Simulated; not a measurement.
`C[O][Ga]([O]C)[O]C`, charge 0, multiplicity 1.

Give a relaxed structure at PBE0-D4/def2-TZVP. (Estimate.)

Computed: 
Z-matrix (Å, degrees):
```
C
O 1 1.411
H 1 1.095 2 109.5
H 1 1.095 2 109.6 3 -118.4
H 1 1.096 2 113.2 3 120.8
Ga 2 1.768 1 122.3 3 -121.1
O 6 1.768 2 120.0 1 -180.0
O 6 1.768 2 120.0 1 0.1
C 7 1.411 6 122.3 2 0.1
C 8 1.411 6 122.3 2 -180.0
H 9 1.096 7 113.2 6 -0.2
H 9 1.095 7 109.6 6 120.6
H 9 1.095 7 109.5 6 -121.0
H 10 1.095 8 109.6 6 120.5
H 10 1.096 8 113.2 6 -0.3
H 10 1.095 8 109.5 6 -121.0
```
Point group C3h.
This is one stationary point; other conformers may exist.

Wall-clock time of a run on this molecule: PBE0-D4/def2-TZVP vibrational analysis, 2.2 min. It ran on one NVIDIA H100 GPU, with 2 threads of AMD EPYC 7R13. Shared host and GPU; development build.
